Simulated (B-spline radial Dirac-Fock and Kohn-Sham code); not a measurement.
Level of theory: Dirac-Fock densities; a B-spline atomic structure program.

Q: This computed X-ray form factor belongs to an atom or ion in its tabulated ground configuration. Which?

```csv
sin θ/λ (Å⁻¹),f₀
0.1,6.991
0.22,6.958
0.34,6.900
0.63,6.667
1.16,5.959
1.75,4.937
2.15,4.231
3.98,2.049
4.89,1.605
```

A: Nb³⁴⁺, with 7 electrons in [He] 2s2 2p3. f₀ tends to the number of electrons as s goes to zero, which the first rows give only roughly, and the rate of fall reflects the nuclear charge, 41.

Q: This computed X-ray form factor belongs to an atom or ion in its tabulated ground configuration. Which?

```
sin θ/λ (Å⁻¹)      f₀
         0.04  10.974
         0.23  10.235
         0.28   9.918
         0.44   8.772
         0.54   8.044
         0.67   7.141
         0.82   6.168
         2.38   1.512
         3.65   1.042
```

A: Ca⁹⁺, with 11 electrons in [Ne] 3s1. f₀ tends to the number of electrons as s goes to zero, which the first rows give only roughly, and the rate of fall reflects the nuclear charge, 20.

Q: This computed X-ray form factor belongs to an atom or ion in its tabulated ground configuration. Which?

```tsv
sin θ/λ (Å⁻¹)	f₀
0.1	17.990
0.15	17.978
0.35	17.878
0.5	17.753
0.7	17.522
1	17.046
1.6	15.719
2	14.646
3.5	10.512
```

A: Hs⁹⁰⁺, with 18 electrons in [Ne] 3s2 3p6. f₀ tends to the number of electrons as s goes to zero, which the first rows give only roughly, and the rate of fall reflects the nuclear charge, 108.
